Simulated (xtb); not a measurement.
xtb was given this input, a single point on the chlorobenzene cation (doublet) at the geometry of the neutral triplet, with Cl bent out of the ring plane:
```
$ xtb mol.xyz --gfn 0 --chrg 1 --uhf 1 --json

# file mol.xyz
12

Cl     1.83420093     0.13297747     0.85980151
C      0.69519421     0.06386758    -0.51905163
C     -0.15472342     1.24542738    -0.54799587
C     -1.46579958     1.11262529    -0.20666758
C     -2.03896329    -0.16252941    -0.03304804
C     -1.27092044    -1.32427420    -0.24550767
C      0.04373298    -1.23620462    -0.58754892
H      0.28836736     2.20789803    -0.74877237
H     -2.09914331     1.98670807    -0.14628794
H     -3.09818260    -0.25014280     0.14937375
H     -1.75718645    -2.28934981    -0.21444114
H      0.63360642    -2.10920265    -0.81757972
```

Question: What does this run give for the total energy, partial charges in atom order?

Answer: 
The total energy is -17.8867 Eh. The partial charges in atom order comes out as Cl1 -0.01, C2 0.21, C3 -0.08, C4 -0.03, C5 -0.03, C6 -0.03, C7 -0.08, H8 0.22, H9 0.21, H10 0.20, H11 0.21, H12 0.22.
